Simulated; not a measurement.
Reactions of BrClF₂Ge (`[F][Ge]([F])([Cl])[Br]`).

Isolated molecules relaxed with PBE0-D4/def2-TZVP; ΔE leaves out vibrations. CCSD(T)/CBS adds triple-zeta CCSD(T) − MP2 to the extrapolated MP2 energy (def2 sets, frozen cores). DFT in def2-TZVPP. B3LYP here is the variant with VWN-RPA as its local correlation; programs differ in this. def2 core potentials past Kr. For Br, Ge, In, Zr outer-core shells are correlated without core-valence functions, which leaves a few kJ/mol of doubt a bond. Scalar relativity is left out up to krypton. Each species was taken in one conformer, which may not be the lowest.

```
                                                                                               reaction  CCSD(T)/CBS(def2) (eV)
                        `[F][Ge]([F])([Cl])[Br]` + `C#CC(=C)O` → `C#[C][Ge]([F])([F])[Cl]` + `C=C(O)Br`                    1.05
        `[F][Ge]([F])([Cl])[Br]` + `C[O][In]([F])[Cl]` → `[F][Ge]([F])([F])[Cl]` + `C[O][In]([Cl])[Br]`                       ?
                            `[F][Ge]([F])([Cl])[Br]` + `NB(F)F` → `[NH2][Ge]([F])([F])[Cl]` + `FB(F)Br`                    0.95
    `[F][Ge]([F])([Cl])[Br]` + `[NH2][In]([OH])[SH]` → `[F][Ge]([F])([SH])[Cl]` + `[NH2][In]([OH])[Br]`                   -0.29
`[F][Ge]([F])([Cl])[Br]` + `[F][Zr]([F])([F])[Br]` → `[F][Ge]([F])([Br])[Br]` + `[F][Zr]([F])([F])[Cl]`                   -0.06
                               `[F][Ge]([F])([Cl])[Br]` + `N#CCCO` → `[F][GeH]([Cl])[Br]` + `N#CC(F)CO`                    1.54
          `[F][Ge]([F])([Cl])[Br]` + `FC1=C(Cl)[SiH2]1` → `[F][Ge]([F])([F])[Br]` + `ClC1=C(Cl)[SiH2]1`                       ?
```

Task: Fill in the missing values. (An estimate is asked.)

Result: The calculation gave: `[F][Ge]([F])([Cl])[Br]` + `C[O][In]([F])[Cl]` → `[F][Ge]([F])([F])[Cl]` + `C[O][In]([Cl])[Br]`: -0.69 eV; `[F][Ge]([F])([Cl])[Br]` + `FC1=C(Cl)[SiH2]1` → `[F][Ge]([F])([F])[Br]` + `ClC1=C(Cl)[SiH2]1`: -0.30 eV.

Largest T1 diagnostic: 0.017, for `[F][Zr]([F])([F])[Cl]`.

Wall times of runs on species here (4 to 10 atoms): PBE0-D4/def2-TZVPP single point (22 runs), 1.1 to 8 s each on 2 to 4 threads; PBE0-D4/def2-TZVP vibrational analysis (21 runs), 24 s to 2.8 min each on 2 to 4 threads, plus one NVIDIA H100 GPU for 2 of the runs. They ran on various AMD EPYC, Arm Neoverse and Intel Xeon processors (where recorded). Some hosts and some GPUs were shared with other jobs. The program was a development build.
